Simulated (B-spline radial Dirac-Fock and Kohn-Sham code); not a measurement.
Compton profile of Po⁵⁵⁺

System: the Po⁵⁵⁺ ion, configuration [Ar] 3d10 4s1.

The run's input, task.json:

```json
{"items": [{
  "Z": 84,
  "q": 55,
  "cfg": [[1, 0, 2], [2, 0, 2], [2, 1, 6], [3, 0, 2], [3, 1, 6], [3, 2, 10], [4, 0, 1]],
  "A": 209,
  "rrms": 5.5628,
  "do": ["scatter"],
  "s": [0.0, 0.07, 0.08, 0.1, 0.13, 0.16, 0.19, 0.23, 0.29, 0.35, 0.43, 0.53, 0.64, 0.79, 0.97, 1.18, 1.45, 1.78, 2.17, 2.66, 3.26, 4.0, 4.9],
  "pz": [0, 0.1, 0.15, 0.21, 0.31, 0.45, 0.66, 0.97, 1.4, 2.1, 3.0, 4.4, 6.4, 9.4, 14.0, 20.0, 29.0, 43.0, 62.0, 91.0, 130.0],
  "hv_scatter": [2000, 5000, 8047.8, 20000, 30000, 100000, 200000, 1000000]
}]}
```

Run with: `python xray_run.py task.json out`

Level of theory: the impulse approximation on Dirac-Fock densities; a radial finite-basis atomic code. pz is in atomic units of momentum; subshell profiles are per electron, for a selection of subshells; open shells are spread over both j values by their weights.

| pz | J total | J 2s1/2 | J 2p1/2 | J 3p3/2 | J 4s1/2 |
| --- | --- | --- | --- | --- | --- |
| 3 | 0.8433 | 0.0293 | 0.0147 | 0.0405 | 0.0585 |
| 4.4 | 0.7870 | 0.0281 | 0.0147 | 0.0393 | 0.0316 |
| 6.4 | 0.7122 | 0.0259 | 0.0146 | 0.0353 | 0.0162 |
| 9.4 | 0.5939 | 0.0217 | 0.0144 | 0.0249 | 0.0145 |
| 14 | 0.3980 | 0.0147 | 0.0136 | 0.00954 | 0.00478 |
| 20 | 0.2245 | 0.00736 | 0.0117 | 0.00239 | 0.00176 |
| 29 | 0.1029 | 0.00208 | 0.00792 | 0.00183 | 0.000959 |
| 43 | 0.03784 | 0.000751 | 0.00344 | 0.000921 | 9.79e-05 |
| 62 | 0.01388 | 0.000677 | 0.00101 | 0.000212 | 5.52e-05 |
| 91 | 0.004575 | 0.000342 | 0.000195 | 2.66e-05 | 3.11e-05 |
| 130 | 0.001457 | 0.000116 | 3.55e-05 | 2.98e-06 | 1.04e-05 |

Problem. What is the peak value J(0), and which subshell contributes most to it?

Solution. J(0) = 0.9179. The 3p3/2 subshell gives the largest part, 18 %.

Mean momentum ⟨p⟩ by subshell (a.u.): 1s1/2 94.4, 2s1/2 33.7, 2p1/2 44.1, 2p3/2 37.3, 3s1/2 17.4, 3p1/2 20.6, 3p3/2 18.7, 3d3/2 22.3, 3d5/2 21.7, 4s1/2 11.0.

Values without a named source are computed, but for edge energies of neutral atoms, which are taken from tables.
